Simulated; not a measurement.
Calculated with an electronic-structure code (gas phase, PBE0-D4/def2-TZVP geometries, no zero-point term in ΔE). CCSD(T)/CBS is the MP2 limit (def2-TZVPP, def2-QZVPP) plus CCSD(T) − MP2 in def2-TZVPP, frozen cores. DFT in def2-TZVPP. B3LYP here is the variant with VWN-RPA as its local correlation; programs differ in this. Each species was taken in one conformer, which may not be the lowest.

Consider the redistribution: `OCO[SiH2]S` + `F[SiH2]O[SiH2][SiH3]` → `[SiH3][SiH2]O[SiH2]S` + `OCO[SiH2]F`.

| level | ΔE (kJ/mol) | difference from CCSD(T)/CBS |
| --- | --- | --- |
| PBE-D4 | 2.6 | -1.4 |
| r2SCAN-D4 | 3.8 | -0.2 |
| PBE0-D4 | 2.9 | -1.1 |
| B3LYP-D4 | 2.2 | -1.8 |
| ωB97X-V | 3.8 | -0.2 |
| ωB97M-V | 3.9 | -0.1 |
| B2PLYP | 3.9 | -0.1 |
| PBE | 3.5 | -0.5 |
| r2SCAN | 4.1 | 0.1 |
| PBE0 | 3.9 | -0.1 |
| B3LYP | 3.7 | -0.3 |
| HF/def2-TZVPP | 3.5 | -0.5 |
| MP2/def2-TZVPP | 4.3 | 0.3 |
| SCS-MP2/def2-TZVPP | 3.9 | -0.1 |
| CCSD/def2-TZVPP | 4.1 | 0.1 |
| CCSD(T)/def2-TZVPP | 4.1 | 0.1 |
| HF/def2-QZVPP | 3.6 | -0.4 |
| MP2/def2-QZVPP | 4.2 | 0.2 |
| SCS-MP2/def2-QZVPP | 3.9 | -0.1 |
| HF/CBS(def2) | 3.6 | -0.4 |
| MP2/CBS(def2) | 4.1 | 0.1 |
| CCSD/CBS(def2) | 4.0 | 0.0 |
| CCSD(T)/CBS | 4.0 | 0 |

Largest T1 diagnostic among the species: 0.012.

CCSD(T)/CBS has its own doubt, a few kJ/mol and more with outer-core shells, so smaller differences from it don't rank the levels.

Wall times of runs on species here (10 to 13 atoms): PBE-D4/def2-TZVPP single point (4 runs), 1.7 to 4 s each; r2SCAN-D4/def2-TZVPP single point (4 runs), 2.5 to 8 s each; wB97M-V/def2-TZVPP single point (4 runs), 7.5 to 21 s each; CCSD(T)/def2-TZVPP single point (4 runs), 96 s to 16 min each. They ran on 4 threads of various Arm Neoverse and Intel Xeon processors. The hosts were shared, and the program was a development build.
